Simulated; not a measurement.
Polarisabilities and homonuclear dispersion coefficients (atomic units). Level of theory: scalar-relativistic Kohn-Sham, LDA (Slater exchange, Perdew-Wang correlation), spin-polarised, spherical densities, finite nucleus; open shells are filled with parallel spins first (spin-orbit coupling, left out, can overturn this in heavy ions); Fermi nuclear charge, rms radius of each element as measured or else 0.836 A^(1/3) + 0.57 fm (a radial shooting solver on a logarithmic mesh with Libxc functionals). Response by self-consistent Sternheimer equations with the Hartree and adiabatic LDA kernel, the relativistic mass of each level held fixed and spin-orbit coupling left out. For heavy and open-shell atoms this level of theory can miss by tens of per cent. "Uncoupled" leaves out the induced potential. Quadrupole and octupole values are given only where no p, d or f shell is open.

| species | configuration | alpha1 (bohr^3) | alpha1, uncoupled | alpha2 (bohr^5) | alpha3 (bohr^7) | C6 | C8 | recommended alpha1 |
|---|---|---|---|---|---|---|---|---|
| Fm+ | [Rn] 5f12 7s1 | 45.16 | 74.12 | - | - | 386.6 | - | - |
| Bi3+ | [Hg] | 9.389 | 17.94 | 25.41 | 163.6 | 57.58 | 890.3 | - |
| B | [He] 2s2 2p1 | 23.96 | 35.66 | - | - | 117.7 | - | 20.5 +/- 0.1 |
| Os+ | [Xe] 4f14 5d6 6s1 | 26.23 | 46.18 | - | - | 218.2 | - | - |
| C+ | [He] 2s2 2p1 | 6.099 | 9.961 | - | - | 14.63 | - | - |
| Tb | [Xe] 4f9 6s2 | 150.0 | 115.9 | - | - | 2260 | - | 170 +/- 20 |
| Kr+ | [Ar] 3d10 4s2 4p5 | 10.92 | 17.02 | - | - | 67.49 | - | - |

Recommended values: Schwerdtfeger and Nagle, table of static dipole polarisabilities (2023 update), measured or computed.

Cost: 7 timed runs behind this needed 0.25 to 6.1 s of wall time each (median 1.9 s), on one thread (processor not recorded).
